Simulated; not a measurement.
Ionisation ladder of cadmium, from Cd to Cd11+. Each ion is in the ground configuration listed by NIST, and IE = E(next ion) - E(this ion). Method: scalar-relativistic Kohn-Sham, r2SCAN, spin-polarised, spherical densities, finite nucleus; open shells are filled with parallel spins first (spin-orbit coupling, left out, can overturn this in heavy ions); meta-GGA in the generalised Kohn-Sham scheme; Fermi nuclear charge, rms radius 4.6087 fm; computed with a radial shooting solver on a logarithmic mesh with Libxc functionals.

species	configuration	E (hartree)	IE, Delta-SCF (eV)	<r> HOMO (bohr)	IE, NIST (eV)	kind	error (eV)
Cd	[Kr] 4d10 5s2	-5595.30391	8.856	2.89	8.994	exp.	-0.138
Cd+	[Kr] 4d10 5s1	-5594.97848	17.115	2.63	16.908	exp.	+0.207
Cd2+	[Kr] 4d10	-5594.34951	38.073	1.25	37.47	exp.	+0.605
Cd3+	[Kr] 4d9	-5592.95035	53.527	1.19	51	theory	+2.527
Cd4+	[Kr] 4d8	-5590.98326	70.016	1.15	68	theory	+2.116
Cd5+	[Kr] 4d7	-5588.41021	87.357	1.11	87	theory	+0.357
Cd6+	[Kr] 4d6	-5585.19990	105.36	1.08	105	theory	+0.4
Cd7+	[Kr] 4d5	-5581.32811	132.17	1.04	130	theory	+2.1
Cd8+	[Kr] 4d4	-5576.47093	152.73	1.02	150	theory	+2.7
Cd9+	[Kr] 4d3	-5570.85829	173.91	0.993	173	theory	+0.9
Cd10+	[Kr] 4d2	-5564.46707	195.65	0.970	195	theory	+0.7
Cd11+	[Kr] 4d1	-5557.27691	217.85	0.949	218	theory	-0.1

Reference values: NIST Atomic Spectra Database (exp. = measured, semi-emp. = semi-empirical, theory = theoretical value adopted there). Errors are taken from the NIST values before rounding. The ionisation energy per charge of the ion left behind rises most, in proportion, at Cd2+ ([Kr] 4d10), from 8.558 to 12.691 eV. Against the entries that are not theoretical the mean signed error is +0.4 % and the largest +1.6 %. Open shells are spherical and high-spin; term and fine-structure splittings are not resolved.

Timing: 13 timed runs behind this took 0.21 to 5.7 s of wall time each (median 0.23 s), on one thread (processor not recorded).
